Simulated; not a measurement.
**Which isomer of F2H3SbSi gives these data?**

These gas-phase data were calculated for one isomer of F2H3SbSi at PBE0-D4/def2-SVP (harmonic, unscaled wavenumbers; equilibrium rotational constants with average atomic masses):

| Property | Result |
| --- | --- |
| rotational constants | 5.857, 1.508, 1.235 GHz |
| all wavenumbers above 1500 cm⁻¹ | 2258, 2238, 1936 |

Candidates:

(1) `F[SiH2][SbH][F]`, a singlet
(2) `[F][Sb]([F])[SiH3]`, a singlet
(3) `F[SiH](F)[SbH2]`, a singlet

**Question.** Which candidate do the data belong to?

**Answer.** Candidate (1). 2 modes lie between 2000 and 2380 cm⁻¹, one for each Si–H bond, while (2) has 3, (3) has 1.

The same quantities for all candidates:

```
     rotational constants (GHz)  wavenumbers above 1500 cm⁻¹  E above the lowest, PBE0-D4/def2-SVP (kcal/mol)
(1)         5.857, 1.508, 1.235             2258, 2238, 1936                                             32.7
(2)         3.806, 2.115, 1.867             2261, 2237, 2221                                             47.7
(3)         6.181, 1.308, 1.151             2256, 1965, 1958                                              0.0
```

Each candidate is one conformer. Atoms past krypton carry core potentials. Programs: an electronic-structure code.

Run times: 6 timed runs behind this (inputs of 7 atoms) took 6.9 to 37 s of wall time each (median 25 s), on 2 threads of Intel Xeon 6975P-C (Granite Rapids). Launch command: `dft run input.yaml --threads 2 --pin off --max-ram 5220MiB --events-out events.jsonl --progress --plain --runs-dir runs`. The hosts were shared, so the times are rough. The program was a development build.
